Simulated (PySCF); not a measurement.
# [Co(NCH)4]2+: multiplets, ligand field and magnetism

The complex [Co(NCH)4]2+ (charge +2) contains Co(II), shell d7. The structure is a model geometry with rigid ligands and bond lengths from ionic radii, not a minimum; coordination tetrahedral, point group Td, metal–donor distances 2.04 Å.

```
13

Co    0.0000    0.0000    0.0000
N     1.1807    1.1807    1.1807
C     1.8446    1.8446    1.8446
H     2.4682    2.4682    2.4682
N    -1.1807   -1.1807    1.1807
C    -1.8446   -1.8446    1.8446
H    -2.4682   -2.4682    2.4682
N    -1.1807    1.1807   -1.1807
C    -1.8446    1.8446   -1.8446
H    -2.4682    2.4682   -2.4682
N     1.1807   -1.1807   -1.1807
C     1.8446   -1.8446   -1.8446
H     2.4682   -2.4682   -2.4682
```

Method (PySCF 2.14, density fitting): CASSCF(7,5) with orbitals averaged over all microstates of the shell, strongly contracted NEVPT2 on the averaged canonical orbitals; basis x2c-TZVPall on the metal, x2c-SVPall elsewhere; spin-free X2C; gas phase; spin-orbit coupling by state interaction with the mean-field operator over all roots.

Spin-free states:

| 2S+1 | deg. | symmetry | free-ion term | CASSCF / cm⁻¹ | NEVPT2 / cm⁻¹ | f(ED) | occupations |
| --- | --- | --- | --- | --- | --- | --- | --- |
| 4 | 1 | 4A2 | 4F 1.00 | 0 | 0 | – | 2.0 2.0 1.0 1.0 1.0 |
| 4 | 3 | 4T2 | 4F 1.00 | 3671 | 4563 | 0 | 1.5 1.5 1.3 1.3 1.3 |
| 4 | 3 | 4T1 | 4F 0.99 | 6410 | 7908 | 8.2e-05 | 1.1 1.1 1.6 1.6 1.6 |
| 2 | 2 | 2E | 2G 0.84 | 20368 | 19057 | – | 1.9 1.9 1.1 1.1 1.1 |
| 2 | 3 | 2T1 | 2G 0.81 | 20634 | 19411 | – | 1.8 1.8 1.1 1.1 1.1 |
| 4 | 3 | 4T1 | 4P 0.99 | 22341 | 20435 | 5.6e-04 | 1.4 1.4 1.4 1.4 1.4 |
| 2 | 1 | 2A1 | 2G 1.00 | 21492 | 21013 | – | 1.5 1.5 1.3 1.3 1.3 |
| 2 | 3 | 2T2 | 2G 0.95 | 22718 | 22278 | – | 1.4 1.4 1.4 1.4 1.4 |
| 2 | 3 | 2T1 | 2H 0.56 | 26669 | 24864 | – | 1.6 1.6 1.3 1.3 1.3 |
| 2 | 3 | 2T2 | 2H 0.79 | 26939 | 25352 | – | 1.7 1.7 1.2 1.2 1.2 |
| 2 | 2 | 2E | 2H 0.61 | 28438 | 27038 | – | 1.5 1.5 1.4 1.4 1.4 |
| 2 | 3 | 2T1 | 2H 0.50 | 29445 | 27795 | – | 1.3 1.3 1.5 1.5 1.5 |
| 2 | 3 | 2T1 | 2H 0.81 | 30133 | 29620 | – | 1.1 1.1 1.6 1.6 1.6 |
| 2 | 3 | 2T2 | 2D 0.76 | 31592 | 30256 | – | 1.1 1.1 1.6 1.6 1.6 |
| 2 | 2 | 2E | 2D 0.57 | 33445 | 33132 | – | 0.8 0.8 1.8 1.8 1.8 |

Only the lowest 15 spin-free levels are listed. Energies are counted from the ground state at NEVPT2 level. Weights follow the labels. f(ED) is the electric-dipole oscillator strength from the ground state at the fixed geometry, without vibronic coupling; occupations, where given, run over the ligand-field orbitals from the lowest.

Ligand-field fit:

| cm⁻¹ | CASSCF |
| --- | --- |
| 10Dq | 3629 |
| B | 1189 |
| B, free ion | 1251 |
| C | 4439 |
| C, free ion | 4616 |
| rms of the fit | 86 |

```tsv
orbital	CASSCF / cm⁻¹	metal share	main function
1	0	0.99	degenerate set
2	0	0.99	degenerate set
3	3629	0.96	degenerate set
4	3629	0.96	degenerate set
5	3629	0.96	degenerate set
```

ζ = 512 cm⁻¹, against 526 for the free ion.

Spin-orbit levels:

```
E / cm⁻¹  deg.                         make-up    g (S′ = 1/2)
     0.0     4                        0.98 4A2               –
  4385.0     4             0.96 4T2 + 0.04 4T1               –
  4506.6     2                        0.99 4T2  1.80 1.80 1.80
  4752.8     4                        0.96 4T2               –
  4854.8     2                        0.99 4T2  3.34 3.34 3.34
  7383.6     2                        0.99 4T1  3.75 3.75 3.75
  7822.6     4                        0.97 4T1               –
  8398.6     2                        0.99 4T1  1.38 1.38 1.38
  8488.8     4             0.97 4T1 + 0.03 4T2               –
 18953.3     4              0.76 2E + 0.23 2T1               –
 19205.7     2             0.92 2T1 + 0.07 2A1               –
 19731.8     4   0.72 2T1 + 0.22 2E + 0.04 4T1               –
 20275.2     4                        0.99 4T1               –
 20275.4     2                        1.00 4T1               –
 20592.4     4             0.93 4T1 + 0.04 2T1               –
 20895.6     2             0.94 4T1 + 0.05 2A1               –
 21276.3     2  0.87 2A1 + 0.07 2T1 + 0.05 4T1               –
 22158.7     4                        0.98 2T2               –
 22716.9     2                        1.00 2T2               –
 24741.3     4             0.91 2T1 + 0.06 2T2               –
```

Only the lowest levels are listed: 62 of 120 states.

Magnetism:

The ground multiplet follows a spin Hamiltonian with S = 3/2, g = 2.270, 2.270, 2.270, D = 0 (spin-orbit part alone); the lowest levels hold 98 % of the spin-free ground state. μeff is 4.51 μB at 300 K and 4.40 μB at 10 K; the spin-only value is 3.88 μB.

```json
{"T / K": "2", "χT / cm³ K mol⁻¹": "2.416", "μeff / μB": "4.40"}
{"T / K": "5", "χT / cm³ K mol⁻¹": "2.418", "μeff / μB": "4.40"}
{"T / K": "10", "χT / cm³ K mol⁻¹": "2.420", "μeff / μB": "4.40"}
{"T / K": "20", "χT / cm³ K mol⁻¹": "2.424", "μeff / μB": "4.40"}
{"T / K": "30", "χT / cm³ K mol⁻¹": "2.428", "μeff / μB": "4.41"}
{"T / K": "50", "χT / cm³ K mol⁻¹": "2.436", "μeff / μB": "4.41"}
{"T / K": "75", "χT / cm³ K mol⁻¹": "2.446", "μeff / μB": "4.42"}
{"T / K": "100", "χT / cm³ K mol⁻¹": "2.457", "μeff / μB": "4.43"}
{"T / K": "150", "χT / cm³ K mol⁻¹": "2.478", "μeff / μB": "4.45"}
{"T / K": "200", "χT / cm³ K mol⁻¹": "2.498", "μeff / μB": "4.47"}
{"T / K": "250", "χT / cm³ K mol⁻¹": "2.519", "μeff / μB": "4.49"}
{"T / K": "300", "χT / cm³ K mol⁻¹": "2.540", "μeff / μB": "4.51"}
```

Powder magnetisation at 2 K: 1.04 μB at 0.5 T, 1.87 μB at 1 T, 2.79 μB at 2 T, 3.15 μB at 3 T, 3.36 μB at 5 T, 3.40 μB at 7 T.

NEVPT2 lifts 4T2 from 3671 to 4563 cm⁻¹; on the d shell alone such lifts tend to overshoot. Gaps between spin states lean to high spin in this active space.

The job took 15 s on one thread of Arm Neoverse V2 (shared host), with 180 basis functions, launched as `OMP_NUM_THREADS=1 python lf_run.py task.json out`.
